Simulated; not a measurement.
Species: As4+. Configuration: [Ar] 3d10 4s1.

Method: scalar-relativistic Kohn-Sham, LDA (Slater exchange, Perdew-Wang correlation), spin-polarised, spherical densities, point nucleus; open shells are filled with parallel spins first; computed with a radial shooting solver on a logarithmic mesh with Libxc functionals.

Energy parts (hartree):
part                       energy
total                 -2253.85129
kinetic                2296.55655
electron-nucleus      -5382.13362
Hartree                 910.91261
exchange-correlation    -79.18682

Orbitals (lengths in bohr, moments of r in powers of bohr; r(max) is where P^2 peaks; r(90%) holds 90 % of the orbital's charge):
| orbital | occ. | eigenvalue (hartree) | <1/r> | r(90%) | <r> | r(max) |
|---|---|---|---|---|---|---|
| 1s up | 1 | -431.8233 | 33.42 | 0.0814 | 0.04556 | 0.02978 |
| 1s down | 1 | -431.8188 | 33.42 | 0.0814 | 0.04556 | 0.02978 |
| 2s up | 1 | -56.41282 | 7.357 | 0.314 | 0.2031 | 0.1703 |
| 2s down | 1 | -56.41034 | 7.357 | 0.314 | 0.2031 | 0.1703 |
| 2p up | 3 | -49.75195 | 7.217 | 0.290 | 0.1773 | 0.1363 |
| 2p down | 3 | -49.74931 | 7.217 | 0.290 | 0.1773 | 0.1363 |
| 3s up | 1 | -8.81832 | 2.384 | 0.895 | 0.5990 | 0.5221 |
| 3s down | 1 | -8.81275 | 2.385 | 0.894 | 0.5986 | 0.5221 |
| 3p up | 3 | -6.75621 | 2.234 | 0.947 | 0.6169 | 0.5208 |
| 3p down | 3 | -6.74957 | 2.236 | 0.945 | 0.6162 | 0.5208 |
| 3d up | 5 | -3.34715 | 1.923 | 1.12 | 0.6689 | 0.4745 |
| 3d down | 5 | -3.33635 | 1.930 | 1.11 | 0.6650 | 0.4741 |
| 4s up | 1 | -2.13791 | 0.7960 | 2.42 | 1.666 | 1.493 |
| 4s down | 0 | -2.07157 | 0.7976 | 2.43 | 1.668 | 1.485 |

The highest occupied level is 4s up at -58.176 eV. Summed over all electrons, <r^2> = 12.53 bohr^2, which gives a Langevin (diamagnetic) susceptibility term of -9.93 x 10^-6 cm^3/mol. For comparison, the ionisation energy in NIST's Atomic Spectra Database is 62.8 eV (measured). In exact Kohn-Sham theory the highest level is minus the ionisation energy, but local and semilocal functionals leave it too shallow, through self-interaction and a potential that decays too fast; potentials with the right tail come closer.

Run on one thread of a shared host, so times are rough (Intel(R) Xeon(R) Platinum 8488C): 0.16 s of CPU time, 0.17 s wall, 15 iterations on 2476 mesh points.
